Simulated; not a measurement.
Geometry optimisation, RKS PBE-D4/def2-SVP.

The input (input.yaml):

```yaml
crystal:
  periodic: [false, false, false]
  atoms:
    - { symbol: "N", position_ang: [0.7669, -2.2989, 0.9091] }
    - { symbol: C, position_ang: [0.4119, -1.2092, 0.4938] }
    - { symbol: Si, position_ang: [-0.0831, 0.4915, -0.1596] }
    - { symbol: Cl, position_ang: [-1.8301, 0.4567, -1.0299] }
    - { symbol: H, position_ang: [0.8999, 0.9758, -1.2] }
    - { symbol: H, position_ang: [-0.1235, 1.5201, 0.9404] }
basis:
  gaussian: { orbitals: def2-SVP }
hamiltonian:
  xc: pbe
  dispersion: d4
relax:
  f_tol: 0.02
  max_steps: 40
output:
  orbitals: {}
```

Launched with:

```bash
$ dft run input.yaml --threads 1 --pin off --max-ram 2048MiB --backend cpu --events-out ev --progress --plain --runs-dir out
```

Where does it end, and by what steps?

The run converged. After 5 steps the energy has fallen by 0.314 eV; Cl4 moved furthest, 0.12 Å.

```csv
step,energy less start (eV),largest force component (eV/Å),accepted
0,0.0000,3.992,yes
1,-0.2965,0.371,yes
2,-0.3124,0.167,yes
3,-0.3135,0.027,yes
4,-0.3136,0.023,yes
5,-0.3138,0.013,yes
```

```xyz
6
Properties=species:S:1:pos:R:3
N 0.721 -2.213 0.880
C 0.419 -1.154 0.474
Si -0.051 0.527 -0.168
Cl -1.919 0.385 -1.041
H 0.967 0.927 -1.186
H -0.094 1.464 0.996
```

Whether the end is a true minimum wasn't checked by a vibrational analysis.

The run took 33 s on 1 CPU thread of a shared host.
